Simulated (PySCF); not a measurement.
## Working out the ionisation energy of At

At [Xe] 4f14 5d10 6s2 6p5 (2P) → At⁺ [Xe] 4f14 5d10 6s2 6p4 (3P). Computed with PySCF 2.14 in aug-cc-pVDZ-PP with ECP60MDF (5s4p3d, 32 functions), with scalar relativity through the core potential. Frozen: 5s2 5p6 5d10. Energies in hartree (1 hartree = 27.21139 eV):

```
             part   At (lower)  At⁺ (upper)
              UHF  -261.354314  -261.022562
MP2 opposite-spin    -0.052401    -0.038111
    MP2 same-spin    -0.018395    -0.013217
```

Question: What does Hartree-Fock give?

Answer: (-261.022562) − (-261.354314) = 0.331752 hartree = 9.027 eV.

Question: What do MP2 and SCS-MP2 (6/5 opposite-spin, 1/3 same-spin) give?

Answer: The opposite-spin parts differ by 0.389 eV and the same-spin parts by 0.141 eV. MP2: 9.027 + (0.389) + (0.141) = 9.557 eV. SCS-MP2: 9.027 + 1.2 × (0.389) + (0.141)/3 = 9.541 eV.

Reference: 9.318 eV (measured; NIST Atomic Spectra Database, ionization energies), between the lowest levels; spin-orbit coupling is absent from the calculation.

A double-zeta basis recovers only part of the correlation energy.

What remains against the reference includes basis incompleteness, the frozen core and correlation beyond second order.
